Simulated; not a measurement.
Consider the redistribution: `C[O][Ge]([F])([F])[F]` + `C=C[SiH](O)[SiH2]O` → `C[O][GeH]([F])[F]` + `C=C[Si@@H](O)[Si@@H](O)F`.

Calculated with an electronic-structure code (gas phase, PBE0-D4/def2-TZVP geometries, no zero-point term in ΔE). CCSD(T)/CBS is the MP2 limit (def2-TZVPP, def2-QZVPP) plus CCSD(T) − MP2 in def2-TZVPP, frozen cores. DFT in def2-TZVPP. B3LYP here is the variant with VWN-RPA as its local correlation; programs differ in this. For Ge outer-core shells are correlated without core-valence functions, which leaves a few kJ/mol of doubt a bond. Scalar relativity is left out up to krypton. One conformer a species, not always the lowest.

Problem. Is it downhill or uphill in electronic energy at CCSD(T)/CBS, and by how much? (An estimate is asked.)

Solution. The calculation gave: Downhill: ΔE = -1.09 eV.

Problem. What do these levels give: r2SCAN-D4, PBE0-D4, B3LYP-D4, ωB97X-V, B2PLYP, PBE, PBE0, HF/def2-TZVPP, CCSD(T)/def2-TZVPP, HF/def2-QZVPP, MP2/CBS(def2), CCSD/CBS(def2)? (An estimate is asked.)

Solution. The calculation gave: r2SCAN-D4 -1.07, PBE0-D4 -1.06, B3LYP-D4 -1.11, ωB97X-V -1.05, B2PLYP -1.08, PBE -1.07, PBE0 -1.07, HF/def2-TZVPP -1.04, CCSD(T)/def2-TZVPP -1.00, HF/def2-QZVPP -1.04, MP2/CBS(def2) -1.12, CCSD/CBS(def2) -1.11 eV.

Largest T1 diagnostic among the species: 0.012.

Wall-clock times of runs on species here (9 to 14 atoms): PBE0-D4/def2-TZVPP single point (4 runs), 2.2 to 24 s each on 2 to 4 threads, plus one NVIDIA H100 GPU for 2 of the runs; PBE0-D4/def2-TZVP vibrational analysis, 3.4 min on 4 threads. They ran on AMD EPYC 7R13 or Arm Neoverse N1 (where recorded). Some hosts and some GPUs were shared with other jobs. The program was a development build.
